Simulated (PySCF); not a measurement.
The complex [Ti(NCH)6]2+ (charge +2) contains Ti(II), shell d2. The structure is a model geometry with rigid ligands and bond lengths from ionic radii and bond length changed to 1.05 of its base value, not a minimum; coordination octahedral, point group Oh, metal–donor distances 2.39 Å.

```
19

Ti    0.000    0.000    0.000
N     0.000    0.000    2.394
C     0.000    0.000    3.544
H     0.000    0.000    4.624
N     0.000    0.000   -2.394
C     0.000    0.000   -3.544
H     0.000    0.000   -4.624
N     2.394    0.000    0.000
C     3.544    0.000    0.000
H     4.624    0.000    0.000
N    -2.394    0.000    0.000
C    -3.544    0.000    0.000
H    -4.624    0.000    0.000
N     0.000    2.394    0.000
C     0.000    3.544    0.000
H     0.000    4.624    0.000
N     0.000   -2.394    0.000
C     0.000   -3.544    0.000
H     0.000   -4.624    0.000
```

Method (PySCF 2.14, density fitting): CASSCF(2,5) with orbitals averaged over all microstates of the shell, strongly contracted NEVPT2 on the averaged canonical orbitals; basis x2c-TZVPall on the metal, x2c-SVPall elsewhere; spin-free X2C; gas phase; spin-orbit coupling by state interaction with the mean-field operator over all roots.

Q: Which term lies lowest, and with what spin?

A: 3T1g (S = 1, orbital degeneracy 3), with 1.9 electrons in the lower (t2g-type) set and 0.1 in the upper (eg-type) set, by NEVPT2.

Q: Where do the spin-allowed transitions within the shell lie?

A: By NEVPT2: 3T2g at 9667 cm⁻¹ (1034 nm); 3T1g at 18524 cm⁻¹ (540 nm); 3A2g at 20514 cm⁻¹ (487 nm). All are electric-dipole forbidden at this geometry.

Q: Which is the lowest state of another spin?

A: 1T2g at 9402 cm⁻¹ by NEVPT2; CASSCF alone puts it at 11222 cm⁻¹ above the same ground state.

Q: What ligand-field parameters describe the result?

A: At CASSCF level (the NEVPT2 levels don't fit a ligand-field model well): orbital energies 0, 0, 0, 9961, 9961 cm⁻¹; 10Dq = 9961 cm⁻¹; B = 830 cm⁻¹; C = 3138 cm⁻¹; B over its free-ion value at the same level 0.935; rms of the fit 325 cm⁻¹; ζ = 119 cm⁻¹ (free ion 123).

Q: What are the magnetic parameters?

A: Degenerate or low-lying orbital states mix with the ground state, so no spin-only Hamiltonian applies. The lowest spin-orbit level is 2-fold; the next lies at 2.9 cm⁻¹. The two lowest states form a pseudo-doublet split by 0.000 cm⁻¹ with g_z = 0.00. μeff is 2.99 μB at 300 K and 1.03 μB at 10 K; the spin-only value is 2.83 μB.

The geometry is a model, and the complex may not exist in this form. The ground state is orbitally degenerate in this regular structure, which would distort (Jahn–Teller), so its moment is that of the undistorted model. NEVPT2 lifts 3T2g from 7990 to 9667 cm⁻¹; on the d shell alone it tends to overshoot states that fill the eg-type orbitals.

The job took 25 s on one thread of Arm Neoverse V1 (shared host), with 246 basis functions and a peak of 0.67 GiB, launched as `OMP_NUM_THREADS=1 python lf_run.py task.json out`.
